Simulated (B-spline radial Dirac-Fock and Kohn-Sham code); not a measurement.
**Scattering functions of Nb³²⁺**

System: niobium as Nb³²⁺, [He] 2s2 2p5.

Input file task.json (cfg lists n, l and occupation; rrms is the nuclear radius in fm):

```json
{"items": [{
  "Z": 41,
  "q": 32,
  "cfg": [[1, 0, 2], [2, 0, 2], [2, 1, 5]],
  "A": 93,
  "rrms": 4.324,
  "do": ["scatter"],
  "s": [0.0, 0.06, 0.08, 0.1, 0.12, 0.15, 0.19, 0.24, 0.31, 0.39, 0.49, 0.62, 0.78, 0.98, 1.24, 1.57, 1.98, 2.49, 3.15, 3.97, 5.01, 6.32, 7.97],
  "pz": [0, 0.1, 0.2, 0.3, 0.4, 0.5, 0.6, 0.8, 1.0, 1.2, 1.4, 1.6, 1.8, 2.0, 2.5, 3.0, 4.0, 5.0, 7.0, 10.0, 15.0, 20.0, 30.0, 40.0, 60.0, 100.0],
  "hv_scatter": [2000, 17479.3, 20000, 30000, 50000, 100000, 200000, 1000000]
}]}
```

Run with: `python xray_run.py task.json out`

These are calculated numbers from a radial finite-basis atomic code; the model is configuration-average Dirac-Fock orbitals. f₀ is the Fourier transform of the spherical electron density, S the Waller-Hartree incoherent function, and s = sin θ/λ. The electron scattering factor follows from the Mott-Bethe formula f_e = 0.023934 Å⁻¹·(Z − f₀)/s².

```tsv
s (Å⁻¹)	f₀	S	f_e (Å)
0	9.000	0.000	–
0.06	8.996	0.005	212.776
0.08	8.992	0.009	119.699
0.1	8.988	0.015	76.618
0.12	8.982	0.021	53.216
0.15	8.973	0.033	34.069
0.19	8.956	0.053	21.245
0.24	8.930	0.084	13.326
0.31	8.884	0.140	7.999
0.39	8.817	0.220	5.064
0.49	8.713	0.343	3.218
0.62	8.547	0.539	2.021
0.78	8.298	0.831	1.286
0.98	7.926	1.259	0.824
1.24	7.366	1.889	0.524
1.57	6.578	2.743	0.334
1.98	5.570	3.778	0.216
2.49	4.408	4.891	0.141
3.15	3.211	5.956	0.091
3.97	2.244	6.783	0.059
5.01	1.613	7.386	0.038
6.32	1.263	7.861	0.024
7.97	1.025	8.276	0.015
```

f₀ starts at the number of electrons, 9, and has fallen to half at s ≈ 2.45 Å⁻¹. The sum of ⟨r²⟩ over the electrons is 0.1656 bohr². For an ion f_e diverges as s goes to zero, because of the net charge.
